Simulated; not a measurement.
Coupled-cluster diagnostics for Al(NH3)F3 (AlNF3H3).

Geometry of the singlet (r2SCAN-D4/def2-SVP):

```xyz
8

Al    0.0521   -1.0057   -0.2049
N    -0.0496    0.9564    0.1949
H    -0.8526    1.1661    0.7931
H    -0.1467    1.5000   -0.6664
H     0.7949    1.2753    0.6763
F     0.0026   -0.9729   -1.8732
F    -1.3199   -1.5415    0.5806
F     1.5191   -1.3777    0.4995
```

Correlated methods freeze 9 core orbitals.

(1) Estimate the CCSD(T) correlation energy, the shares of MP2 and (T), T1 and the reference's ⟨S²⟩ for: charge 0, singlet, own geometry in def2-TZVPP; and the rough time on 4 threads of Intel Xeon on a shared host.

Results:

(1) 
```tsv
state	basis	correlation (eV)	MP2 share (%)	(T) share (%)	T1	⟨S²⟩ (pure)	wall time
charge 0, singlet, own geometry	def2-TZVPP	-30.012	96.3	2.7	0.011	0.00 (0.00)	1.7 min
```
Customary marks for T1 are 0.02 (closed shells), 0.045 (open shells) and about 0.05 (3d metals). T1 stays under 0.02 throughout.
